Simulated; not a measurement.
Reaction (silylene formation by 1,1-elimination): `OC[SiH](S)Cl` → `OCS` + `[SiH]Cl`

Gas-phase electronic energies from the program, PBE0-D4/def2-TZVP geometries. CCSD(T)/CBS is the MP2 limit (def2-TZVPP, def2-QZVPP) plus CCSD(T) − MP2 in def2-TZVPP, frozen cores. This one scheme is used for every species. Functionals use def2-TZVPP. Each species was taken in one conformer, which may not be the lowest.

```
             level  ΔE (kJ/mol)
         r2SCAN-D4        314.6
            B2PLYP        285.6
    MP2/def2-TZVPP        313.4
SCS-MP2/def2-QZVPP        301.4
```

What does CCSD(T)/CBS give? (Best estimate.)

Computed: +297.7 kJ/mol. The listed levels differ from it by 16.9, -12.1, 15.7, 3.7 kJ/mol.

Largest T1 diagnostic among the species: 0.013.

In def2-TZVPP, CCSD(T) changes the Hartree–Fock value by +15.4 kJ/mol (the triples alone add +3.3 kJ/mol) and MP2 changes it by +38.4 kJ/mol. The D4 term adds +20.2 kJ/mol with B3LYP and +11.2 kJ/mol with PBE0; it sums over pairs of atoms, weighted by their polarisabilities, and B3LYP, whose exchange is more repulsive, gets the larger term. From PBE to PBE0 (25 % exact exchange), in def2-TZVPP and without D4, ΔE moves by +15.9 kJ/mol.

B3LYP here is the variant with VWN-RPA as its local correlation; programs differ in this.

CCSD(T)/CBS has its own doubt, a few kJ/mol and more with outer-core shells, so smaller differences from it don't rank the levels.

Wall times of runs on species here (3 to 10 atoms): PBE0-D4/def2-TZVPP single point (3 runs), 0.91 to 5.5 s each on 2 to 4 threads; PBE0-D4/def2-TZVP vibrational analysis (2 runs), 11 to 35 s each on 2 threads. They ran on Arm Neoverse V1 or Intel Xeon Platinum 8488C (where recorded). Some hosts were shared, so the times are rough. The program was a development build.
